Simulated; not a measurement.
Reactions of ClGe2H5O, SMILES `[OH][GeH]([Cl])[GeH3]`.

Isolated molecules relaxed with PBE0-D4/def2-TZVP; ΔE leaves out vibrations. CBS: MP2 limit from def2 TZ/QZ plus the TZ coupled-cluster correction, frozen cores. This one scheme is used for every species. Functionals use def2-TZVPP. For Ge outer-core shells are correlated without core-valence functions, which leaves a few kJ/mol of doubt a bond. Scalar relativity is left out up to krypton. Each species was taken in one conformer, which may not be the lowest.

```
                                                                                               reaction  PBE0-D4 (kJ/mol)  B2PLYP (kJ/mol)  ωB97X-V (kJ/mol)  MP2/CBS(def2) (kJ/mol)  CCSD(T)/CBS(def2) (kJ/mol)
                                          `[OH][GeH]([Cl])[GeH3]` + HCl → `[Cl][GeH]([Cl])[GeH3]` + H₂O               -48              -40               -41                     -48                         -44
`[OH][GeH]([Cl])[GeH3]` + `[CH3][Al]1[CH2][SiH2]1` → `[GeH3][Al]1[CH2][SiH2]1` + `[CH3][GeH]([OH])[Cl]`                -6               -4                -5                      -6                          -9
            `[OH][GeH]([Cl])[GeH3]` + `C[SiH2][SiH2]S` → `S[SiH2][SiH2][GeH3]` + `[CH3][GeH]([OH])[Cl]`                 3                6                 3                       0                           0
                                           `[OH][GeH]([Cl])[GeH3]` + H–F → `[F][GeH]([Cl])[GeH3]` + H₂O               -28              -31               -32                     -23                         -26
```

Largest T1 diagnostic: 0.013, for `[GeH3][Al]1[CH2][SiH2]1`.

Wall-clock times of runs on species here (2 to 12 atoms): PBE0-D4/def2-TZVPP single point (11 runs), 0.15 to 4.8 s each; wB97X-V/def2-TZVPP single point (11 runs), 0.4 to 14 s each; PBE0-D4/def2-TZVP vibrational analysis (9 runs), 0.8 s to 3.7 min each; CCSD(T)/def2-TZVPP single point (11 runs), 0.25 s to 8.8 min each. They ran on 2 to 4 threads of various Arm Neoverse and Intel Xeon processors (where recorded). Some hosts were shared with other jobs. The program was a development build.
